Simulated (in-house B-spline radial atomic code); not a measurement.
Binding energies in Cm LXI (Cm60+)

NIST's tabulated ground configuration is [Ar] 3d10 4s2 4p6; each binding energy is the energy of the ion with one electron taken from that subshell, relaxed, less that of the parent. All numbers are computed (Dirac-Hartree-Fock, average of configuration; Fermi nucleus of rms radius 5.81532 fm) with a B-spline radial code for spherical atoms, not measured. Energies include first-order Breit, QED and recoil terms.

```tsv
subshell	X-ray name	binding energy (eV)	-ε (eV)	relaxation (eV)
1s	K	131815	132742.7	67.4
2s	L1	28097.4	28247.2	26.0
2p1/2	L2	27226.4	27381.3	31.6
2p3/2	L3	22533.9	22627.7	25.3
3s	M1	9753.7	9788.2	5.9
3p1/2	M2	9370.6	9405.2	6.9
3p3/2	M3	8226.4	8246.8	5.3
3d3/2	M4	7646.8	7665.0	7.2
3d5/2	M5	7420.8	7435.2	6.6
4s	N1	4647.8	4658.1	0.8
4p1/2	N2	4463.5	4473.4	0.9
4p3/2	N3	4078.6	4084.2	0.7
```

Relaxation = -ε minus the binding energy without Breit, QED and recoil terms.

Emission lines follow as differences of binding energies, with λ = 12398.42 eV·Å / E:

| line | holes | energy (eV) | wavelength (Å) |
| --- | --- | --- | --- |
| K-L3 | 1s → 2p3/2 | 109281.3 | 0.11345 |
| K-L2 | 1s → 2p1/2 | 104588.8 | 0.11854 |
| K-M3 | 1s → 3p3/2 | 123588.8 | 0.10032 |
| L3-M5 | 2p3/2 → 3d5/2 | 15113.1 | 0.82038 |
| L2-M4 | 2p1/2 → 3d3/2 | 19579.6 | 0.63323 |
| L1-M3 | 2s → 3p3/2 | 19871.0 | 0.62395 |
| L3-M1 | 2p3/2 → 3s | 12780.2 | 0.97013 |

Q: What screening constant σ does Moseley's law, E = (3/4)·13.6057 eV·(Z - σ)², need for K-L3?

A: σ = -7.49.

Moseley's non-relativistic formula needs a falling, then negative, screening constant for heavy elements, because relativity binds the 1s electron more strongly than the formula allows.

Q: What does it cost to remove both a 3s and a 3p1/2 electron?

A: 19279 eV, which is 154.4 eV more than the two single binding energies together.

Q: What does it cost to remove both a 3d3/2 and a 4p1/2 electron?

A: 12218 eV, which is 108 eV more than the two single binding energies together.

Q: What does it cost to remove two 3p3/2 electrons?

A: 16606 eV, which is 153.3 eV more than the two single binding energies together.

Timing: 18 timed runs behind this took 0.37 to 0.62 s of wall time each (median 0.41 s), on one thread (processor not recorded).
